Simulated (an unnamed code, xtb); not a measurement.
## Two structures of ClH2SbSi2

Structure X is a singlet given by its coordinates and structure Y is a singlet given by its coordinates. Both are isolated molecules in the gas phase, relaxed with BLYP-D3(BJ)/def2-SVP.

X (Å):

```xyz
6

Cl    0.9320    1.7472    1.0558
Sb   -1.0702   -1.5035    0.5788
Si   -1.6591    0.8467    1.1960
Si    1.2341   -0.3726    0.5338
H     1.9246   -0.2975   -0.7960
H     2.2316   -0.8322    1.5557
```

Close contacts (Å): Cl1–Si3 2.75, Cl1–Si4 2.20, Sb2–Si3 2.50, Sb2–Si4 2.57, Si4–H5 1.50, Si4–H6 1.50.

Y (Å):

```csv
atom,x (Å),y (Å),z (Å)
Cl,-0.9365,1.0840,2.2284
Sb,2.7703,1.3493,-2.0059
Si,0.0998,-0.4898,1.3126
Si,1.4739,0.3735,-0.3857
H,-0.8865,-1.4478,0.7200
H,0.9451,-1.1822,2.3361
```

Close contacts (Å): Cl1–Si3 2.10, Sb2–Si4 2.29, Si3–Si4 2.35, Si3–H5 1.50, Si3–H6 1.50.

Task: Estimate which is lower in electronic energy at CCSD(T)/def2-SVP + ΔMP2/def2-TZVPP, and by roughly how much.

Result: The CCSD(T)/def2-SVP + ΔMP2/def2-TZVPP calculation puts structure Y lower, by 5.38 kJ/mol.

Level by level:

```json
{"level": "GFN2-xTB", "geometry": "GFN2-xTB", "E(Y) − E(X) (kJ/mol)": "−17.85", "departure from the last row (kJ/mol)": "−12.47", "job, with rough time for the two": "optimisation"}
{"level": "HF/STO-3G", "geometry": "GFN2-xTB", "E(Y) − E(X) (kJ/mol)": "+119.98", "departure from the last row (kJ/mol)": "+125.36", "job, with rough time for the two": "single point, 5.4 s"}
{"level": "r2SCAN-D4/def2-SVP", "geometry": "GFN2-xTB", "E(Y) − E(X) (kJ/mol)": "−10.50", "departure from the last row (kJ/mol)": "−5.12", "job, with rough time for the two": "single point, 12 s"}
{"level": "BLYP-D3(BJ)/def2-SVP", "geometry": "BLYP-D3(BJ)/def2-SVP", "E(Y) − E(X) (kJ/mol)": "+13.17", "departure from the last row (kJ/mol)": "+18.55", "job, with rough time for the two": "optimisation, 59 s"}
{"level": "HF/def2-SVP", "geometry": "BLYP-D3(BJ)/def2-SVP", "E(Y) − E(X) (kJ/mol)": "+11.00", "departure from the last row (kJ/mol)": "+16.38", "job, with rough time for the two": "part of the CCSD(T) run"}
{"level": "MP2/def2-SVP", "geometry": "BLYP-D3(BJ)/def2-SVP", "E(Y) − E(X) (kJ/mol)": "−31.96", "departure from the last row (kJ/mol)": "−26.58", "job, with rough time for the two": "part of the CCSD(T) run"}
{"level": "CCSD(T)/def2-SVP", "geometry": "BLYP-D3(BJ)/def2-SVP", "E(Y) − E(X) (kJ/mol)": "−16.80", "departure from the last row (kJ/mol)": "−11.41", "job, with rough time for the two": "single point"}
{"level": "CCSD(T)/def2-SVP + ΔMP2/def2-TZVPP", "geometry": "BLYP-D3(BJ)/def2-SVP", "E(Y) − E(X) (kJ/mol)": "−5.38", "departure from the last row (kJ/mol)": "", "job, with rough time for the two": "single point, 93 s"}
```

HF/STO-3G, BLYP-D3(BJ)/def2-SVP, HF/def2-SVP put the two in the other order. The largest departure from CCSD(T)/def2-SVP + ΔMP2/def2-TZVPP is that of HF/STO-3G, 125.36 kJ/mol. The last row adds to CCSD(T) the change of the MP2 difference between the two basis sets, here +11.41 kJ/mol.

With harmonic frequencies from BLYP-D3(BJ)/def2-SVP (ideal gas, rigid rotor, one conformer each, 298.15 K, 1 atm): on the last row, ΔE + ΔZPE = −3.87 kJ/mol. A mode under 50 cm⁻¹ makes harmonic enthalpies and free energies unreliable, so none is given.

The correlated steps freeze 19 core orbitals; the filled d shell of Sb is correlated, in a basis made for valence electrons. Atoms past krypton carry core potentials in the def2 sets, other sets are all-electron and non-relativistic, and no spin–orbit term is included. Run with the unnamed code, xtb 6.7.1; the last row on 1 thread of AMD EPYC (Zen 3) on a shared host.
